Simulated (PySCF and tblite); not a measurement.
Results of a calculation; reference values are marked as such.
System: C8H6ClF, numbered as in [F:1][C:2]1=[CH:3][C@@:4]2([Cl:5])[C@H:6]3[C@@H:7]1[CH:8]=[CH:9][C@@H:10]23.

For the Cope rearrangement (breaking C4–C10, making C2–C8): electronic barrier 11.94 kcal/mol, zero-point change -1.16 kcal/mol, thermal and entropy terms at 350 K a further 0.21 kcal/mol (symmetry numbers apart). The minimum is C1, the saddle C1. The path came from a restrained scan, a climbing-image band and a saddle search at GFN2-xTB; energies are PBE0/pcSseg-1 + D3(BJ), IEF-PCM dimethylsulfoxide//PBE0-D3(BJ)/def2-SVP, thermal terms GFN2-xTB. Rate constants are transition-state-theory values, counting equivalent paths, without tunnelling. Run with tblite and PySCF.

Question: How many equivalent paths lead out of the minimum?

Answer: 1: the symmetry number of the minimum is 1, that of the saddle displaced along its mode 1.

Question: Work out the rate at 350 K.

Answer: ΔG‡ = 10.99 kcal/mol; k_B T/h = 7.3×10¹² s⁻¹; exp(−ΔG‡/RT) = 1.4×10⁻⁷; times 1 gives k = 9.9×10⁵ s⁻¹. Wigner's tunnelling factor for the 499i cm⁻¹ mode would be 1.18.

Timing: the calculation behind this (16 atoms in its input) took 7.4 min of wall time on one thread of Arm Neoverse V2, with a peak memory of 1.1 GiB. The host was shared with other jobs.
